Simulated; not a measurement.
## Nudged elastic band run: CHISSi

input.yaml

```yaml
crystal:
  periodic: [false, false, false]
  atoms:
    - { symbol: S, position_ang: [1.13799, 1.31039, -0.111239] }
    - { symbol: Si, position_ang: [-0.635601, 0.351331, 0.679545] }
    - { symbol: C, position_ang: [-0.590455, -1.149729, -0.18477] }
    - { symbol: I, position_ang: [-0.916452, -2.934734, -0.998814] }
    - { symbol: H, position_ang: [1.004518, 2.422742, 0.615268] }
basis:
  gaussian: { orbitals: def2-SVP }
hamiltonian:
  xc: hf
neb:
  order_check: false
  images: 5
  f_tol: 0.05
  max_iterations: 60
  final_atoms:
    - { symbol: S, position_ang: [1.62855488, 1.45631791, -0.97168664] }
    - { symbol: Si, position_ang: [0.24936201, 0.68346222, 0.14348976] }
    - { symbol: C, position_ang: [-0.9503369, -0.60404749, -0.37948013] }
    - { symbol: I, position_ang: [-0.74559542, -2.61568134, -0.2896517] }
    - { symbol: H, position_ang: [-0.18198456, 1.0799487, 1.49731871] }
  initial_path:
    images:
      - { positions_ang: [[1.13799, 1.31039, -0.111239], [-0.635601, 0.351331, 0.679545], [-0.590455, -1.149729, -0.18477], [-0.916452, -2.934734, -0.998814], [1.004518, 2.422742, 0.615268]] }
      - { positions_ang: [[0.90673886, 1.69015154, -0.00801879], [-0.4581344, 0.36889336, 0.4268155], [-0.76282047, -1.09538096, -0.11436893], [-0.80671097, -2.92550045, -0.90728985], [1.12092698, 1.9618365, 0.60285206]] }
      - { positions_ang: [[0.67548772, 2.06991308, 0.09520143], [-0.2806678, 0.38645572, 0.17408601], [-0.93518594, -1.04103291, -0.04396786], [-0.69696995, -2.91626689, -0.8157657], [1.23733597, 1.500931, 0.59043612]] }
      - { positions_ang: [[0.44423657, 2.44967461, 0.19842164], [-0.1032012, 0.40401808, -0.07864349], [-1.10755141, -0.98668487, 0.02643322], [-0.58722892, -2.90703334, -0.72424155], [1.35374495, 1.04002551, 0.57802018]] }
      - { positions_ang: [[0.83900934, 2.11855571, -0.19161445], [0.01431987, 0.49716613, -0.00459907], [-1.05514657, -0.85913907, -0.10887123], [-0.64001775, -2.80991601, -0.57937827], [0.84183511, 1.05333324, 0.88445302]] }
      - { positions_ang: [[1.23378211, 1.78743681, -0.58165054], [0.13184094, 0.59031418, 0.06944534], [-1.00274174, -0.73159328, -0.24417568], [-0.69280659, -2.71279868, -0.43451498], [0.32992528, 1.06664097, 1.19088587]] }
      - { positions_ang: [[1.62855488, 1.45631791, -0.97168664], [0.24936201, 0.68346222, 0.14348976], [-0.9503369, -0.60404749, -0.37948013], [-0.74559542, -2.61568134, -0.2896517], [-0.18198456, 1.0799487, 1.49731871]] }
```

Launched with:

```bash
$ dft run input.yaml --threads 1 --pin off --max-ram 2048MiB --backend cpu --events-out ev --progress --plain --runs-dir out
```

Output, in part (warnings, iteration lines, the closing report on the highest movable image, with atoms numbered from 0):

```
NEB end point (image 0): max|allowed force component| = 9.276e-3 eV/Å (the criterion of neb.relax_end_points is 1.000e-2)
NEB end point (image 6): max|allowed force component| = 5.528e-3 eV/Å (the criterion of neb.relax_end_points is 1.000e-2)
NEB iter   1: max|band force component| = 1.073e2 eV/Å  barrier→ = 23.0583 eV  barrier← = 23.0744 eV  Δτ_max = 0.1986 Å  (943 SCF iters)
NEB iter   2: max|band force component| = 2.525e1 eV/Å  barrier→ = 5.0326 eV  barrier← = 5.0488 eV  Δτ_max = 0.1962 Å  (280 SCF iters)
NEB iter   3: max|band force component| = 1.577e1 eV/Å  barrier→ = 2.9727 eV  barrier← = 2.9888 eV  Δτ_max = 0.1994 Å  (279 SCF iters)
NEB iter   4: max|band force component| = 6.408e0 eV/Å  barrier→ = 2.5737 eV  barrier← = 2.5898 eV  Δτ_max = 0.2000 Å  (299 SCF iters)
NEB iter   5: max|band force component| = 2.579e0 eV/Å  barrier→ = 2.1758 eV  barrier← = 2.1920 eV  Δτ_max = 0.2000 Å  (278 SCF iters)
NEB iter   6: max|band force component| = 2.109e0 eV/Å  barrier→ = 1.5960 eV  barrier← = 1.6122 eV  Δτ_max = 0.2000 Å  (287 SCF iters)
NEB iter   7: max|band force component| = 2.172e0 eV/Å  barrier→ = 1.3107 eV  barrier← = 1.3269 eV  Δτ_max = 0.2000 Å  (282 SCF iters)
NEB iter   8: max|band force component| = 1.857e0 eV/Å  barrier→ = 1.5458 eV  barrier← = 1.5620 eV  Δτ_max = 0.1523 Å  (307 SCF iters)
NEB iter   9: max|band force component| = 1.352e0 eV/Å  barrier→ = 1.6920 eV  barrier← = 1.7082 eV  Δτ_max = 0.2000 Å  (303 SCF iters)
NEB iter  10: max|band force component| = 1.914e0 eV/Å  barrier→ = 1.9168 eV  barrier← = 1.9330 eV  Δτ_max = 0.2000 Å  (294 SCF iters)
NEB iter  11: max|band force component| = 1.943e0 eV/Å  barrier→ = 2.1610 eV  barrier← = 2.1772 eV  Δτ_max = 0.2000 Å  (293 SCF iters)
NEB iter  12: max|band force component| = 1.607e0 eV/Å  barrier→ = 2.6169 eV  barrier← = 2.6331 eV  Δτ_max = 0.1979 Å  (278 SCF iters)
NEB iter  13: max|band force component| = 9.821e-1 eV/Å  barrier→ = 2.9758 eV  barrier← = 2.9920 eV  Δτ_max = 0.2000 Å  (290 SCF iters)
NEB iter  14: max|band force component| = 1.038e0 eV/Å  barrier→ = 2.5432 eV  barrier← = 2.5593 eV  Δτ_max = 0.1028 Å  (310 SCF iters)
NEB iter  15: max|band force component| = 1.025e0 eV/Å  barrier→ = 2.1543 eV  barrier← = 2.1704 eV  Δτ_max = 0.0500 Å  (317 SCF iters)
NEB iter  16: max|band force component| = 5.829e-1 eV/Å  barrier→ = 1.9951 eV  barrier← = 2.0113 eV  Δτ_max = 0.0508 Å  (319 SCF iters)
NEB iter  17: max|band force component| = 2.451e0 eV/Å  barrier→ = 2.1668 eV  barrier← = 2.1830 eV  CI = image 3  Δτ_max = 0.0994 Å  (324 SCF iters)
NEB iter  18: max|band force component| = 2.582e0 eV/Å  barrier→ = 2.4621 eV  barrier← = 2.4783 eV  CI = image 3  Δτ_max = 0.2000 Å  (317 SCF iters)
NEB iter  19: max|band force component| = 1.103e0 eV/Å  barrier→ = 3.0230 eV  barrier← = 3.0391 eV  CI = image 3  Δτ_max = 0.1005 Å  (339 SCF iters)
NEB iter  20: max|band force component| = 2.683e-1 eV/Å  barrier→ = 2.9512 eV  barrier← = 2.9674 eV  CI = image 3  Δτ_max = 0.1392 Å  (323 SCF iters)
NEB iter  21: max|band force component| = 3.813e-1 eV/Å  barrier→ = 2.9145 eV  barrier← = 2.9306 eV  CI = image 3  Δτ_max = 0.0696 Å  (321 SCF iters)
NEB iter  22: max|band force component| = 2.411e-1 eV/Å  barrier→ = 2.8999 eV  barrier← = 2.9161 eV  CI = image 3  Δτ_max = 0.1403 Å  (312 SCF iters)
NEB iter  23: max|band force component| = 1.965e-1 eV/Å  barrier→ = 2.8813 eV  barrier← = 2.8975 eV  CI = image 3  Δτ_max = 0.0859 Å  (324 SCF iters)
NEB iter  24: max|band force component| = 3.159e-1 eV/Å  barrier→ = 2.8798 eV  barrier← = 2.8960 eV  CI = image 3  Δτ_max = 0.0282 Å  (333 SCF iters)
NEB iter  25: max|band force component| = 7.730e-2 eV/Å  barrier→ = 2.8796 eV  barrier← = 2.8957 eV  CI = image 3  Δτ_max = 0.0437 Å  (296 SCF iters)
NEB iter  26: max|band force component| = 1.032e-1 eV/Å  barrier→ = 2.8795 eV  barrier← = 2.8956 eV  CI = image 3  Δτ_max = 0.0108 Å  (275 SCF iters)
NEB iter  27: max|band force component| = 3.452e-2 eV/Å  barrier→ = 2.8794 eV  barrier← = 2.8956 eV  CI = image 3  Δτ_max = 0.0000 Å  (955 SCF iters)
Total energy: -27785.10664793 eV, -1021.0838358897 hartree
Atom 0 at     0.410655     1.798529    -0.716329 Å, force     0.000842    -0.002590     0.001001 eV/Å
Atom 1 at     0.768797     0.082510     0.321723 Å, force    -0.003293     0.003560    -0.000750 eV/Å
Atom 2 at    -0.768004    -0.945400     0.338827 Å, force    -0.000398    -0.002855    -0.000753 eV/Å
Atom 3 at    -1.187261    -2.326500    -1.110406 Å, force     0.000633     0.001074     0.000366 eV/Å
Atom 4 at     0.775813     1.390862     1.166174 Å, force     0.002216     0.000811     0.000136 eV/Å
Dipole moment:     0.196440    -0.272491    -0.136951 e Å
```

The forces met the threshold. Neighbouring images differ by up to 2.0 eV, so the band resolves the path poorly. A vibrational analysis at the climbing image gives one clearly imaginary mode, 1668i cm⁻¹: a first-order saddle point. The orbitals stay closed-shell, which can raise the energy where a bond breaks towards radicals; this wasn't checked here.

Final band (atoms are numbered from 1 in the order of the input):

```json
{"image": "0", "path coordinate (Å)": "0.00", "energy (kJ/mol)": "0.0", "S1–H5 (Å)": "1.34", "Si2–H5 (Å)": "2.64"}
{"image": "1", "path coordinate (Å)": "0.64", "energy (kJ/mol)": "18.2", "S1–H5 (Å)": "1.33", "Si2–H5 (Å)": "2.50"}
{"image": "2", "path coordinate (Å)": "1.29", "energy (kJ/mol)": "84.8", "S1–H5 (Å)": "1.38", "Si2–H5 (Å)": "2.08"}
{"image": "3", "path coordinate (Å)": "1.93", "energy (kJ/mol)": "277.8", "S1–H5 (Å)": "1.96", "Si2–H5 (Å)": "1.56"}
{"image": "4", "path coordinate (Å)": "2.52", "energy (kJ/mol)": "103.3", "S1–H5 (Å)": "2.58", "Si2–H5 (Å)": "1.45"}
{"image": "5", "path coordinate (Å)": "3.11", "energy (kJ/mol)": "8.9", "S1–H5 (Å)": "3.02", "Si2–H5 (Å)": "1.47"}
{"image": "6", "path coordinate (Å)": "3.71", "energy (kJ/mol)": "-1.6", "S1–H5 (Å)": "3.08", "Si2–H5 (Å)": "1.48"}
```

Time of the run: 5.1 min on 1 thread of Arm Neoverse V1, on a shared host, peak memory 0.21 GiB.
